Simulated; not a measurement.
Results at the PBE0-D4/def2-TZVP geometry: HOMO energy (ωB97M-V/def2-TZVPP) -10.96 eV; size of the dipole moment (B3LYP/def2-TZVPP) 1.68 D; size of the dipole moment (ωB97M-V/def2-TZVPP) 1.68 D.

Problem. Which molecule gave them?
A. `N#CB(Cl)Cl`
B. `CCB(S)O[SiH3]`
C. `BOC`
D. `CNB(C)C`

Solution. C. The others give `CCB(S)O[SiH3]`: -9.82, 0.59, 0.63; `CNB(C)C`: -9.71, 1.34, 1.32; `N#CB(Cl)Cl`: -12.06, 2.52, 2.51.

B3LYP here is the variant with VWN-RPA as its local correlation; programs differ in this.

Wall-clock times of runs on species here: PBE0-D4/def2-TZVP vibrational analysis (3 runs), 28 s to 3.6 min each. They ran on 2 to 4 threads of various AMD EPYC and Arm Neoverse processors. Shared hosts; development build.
